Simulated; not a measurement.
Reactions of `[F][InH][SeH]`.

Calculated with an electronic-structure code (gas phase, PBE0-D4/def2-TZVP geometries, no zero-point term in ΔE). CBS: MP2 limit from def2 TZ/QZ plus the TZ coupled-cluster correction, frozen cores. This one scheme is used for every species. Functionals use def2-TZVPP. B3LYP here is the variant with VWN-RPA as its local correlation; programs differ in this. Elements past krypton have def2 core potentials. For Ge, In, Se, Sn outer-core shells are correlated without core-valence functions, which leaves a few kJ/mol of doubt a bond. Scalar relativity is left out up to krypton. Each species was taken in one conformer, which may not be the lowest.

```tsv
reaction	CCSD(T)/CBS(def2) (eV)
`[F][InH][SeH]` + `N=C(O)[SiH3]` → `[OH][InH][F]` + `N=C([SiH3])[SeH]`	?
`[F][InH][SeH]` + `C#C` → `C#C[SeH]` + `[F][InH2]`	1.67
`[F][InH][SeH]` + `CC(O)(F)CF` → `F[CH2][InH][F]` + `CC(O)(F)[SeH]`	1.89
`[F][InH][SeH]` + `CC(C)[NH][In]([Cl])[Cl]` → `CC(C)[NH][InH][F]` + `[Cl][In]([Cl])[SeH]`	-0.02
`[F][InH][SeH]` + `C[O][SnH]([Cl])[Cl]` → `C[O][Sn]([Cl])([Cl])[SeH]` + `[F][InH2]`	?
`[F][InH][SeH]` + `C[B](C)[GeH3]` → `[F][InH][GeH3]` + `CB(C)[SeH]`	-0.38
`[F][InH][SeH]` + `CCS` → `CC[SeH]` + `[F][InH][SH]`	0.15
`[F][InH][SeH]` + `F[SiH]1CC1=S` → `[F][In]([F])[SeH]` + `S=C1C[SiH2]1`	0.77
`[F][InH][SeH]` + `C=NC[SiH3]` → `C=NC[SeH]` + `[F][InH][SiH3]`	?
`[F][InH][SeH]` + `[SiH3]P` → `P[SiH2][SeH]` + `[F][InH2]`	0.54
```

Q: Fill in the missing values. (Estimate.)

A: The calculation gave: `[F][InH][SeH]` + `N=C(O)[SiH3]` → `[OH][InH][F]` + `N=C([SiH3])[SeH]`: +1.02 eV; `[F][InH][SeH]` + `C[O][SnH]([Cl])[Cl]` → `C[O][Sn]([Cl])([Cl])[SeH]` + `[F][InH2]`: +0.36 eV; `[F][InH][SeH]` + `C=NC[SiH3]` → `C=NC[SeH]` + `[F][InH][SiH3]`: +1.21 eV.

Largest T1 diagnostic: 0.017, for `[OH][InH][F]`.

Wall-clock times of runs on species here (4 to 15 atoms): PBE0-D4/def2-TZVPP single point (29 runs), 0.4 to 11 s each on 2 to 4 threads, plus one NVIDIA H100 GPU for 3 of the runs; PBE0-D4/def2-TZVP vibrational analysis (24 runs), 6 s to 3.3 min each on 2 to 4 threads, plus one NVIDIA H100 GPU for one of the runs. They ran on various AMD EPYC, Arm Neoverse and Intel Xeon processors (where recorded). Some hosts and some GPUs were shared, so the times are rough. The program was a development build.
